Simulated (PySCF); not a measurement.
Input for PySCF:
```python
from pyscf import gto, scf, dft

mol = gto.Mole()
mol.atom = '''
    Cl    2.16004770    0.00055285    0.03645123
    C     0.53545126   -0.22134976    0.00050663
    C    -0.54111876    0.50801697    0.01043703
    Cl   -2.12326455   -0.19554406   -0.04333977
    H    -0.59130846    1.59484734    0.05144322
'''
mol.basis = '6-31g**'
mol.spin = 1
mol.verbose = 4
mol.build()

mf = dft.UKS(mol)
mf.xc = 'b3lyp5'
mf.kernel()
```

Question: What is the computed HOMO energy (B3LYP5/6-31G** run with PySCF)?

Answer: -6.88 eV

Question: What total energy does B3LYP5/6-31G** give?

Answer: -996.9065 Eh

Question: Estimate the Mulliken (on the basis functions themselves) charges in atom order that B3LYP5/6-31G** returns for this input.

Answer: Cl1 0.11, C2 -0.04, C3 -0.24, Cl4 0.00, H5 0.17

These values belong to the state on which the SCF converged, which isn't shown to be the lowest.
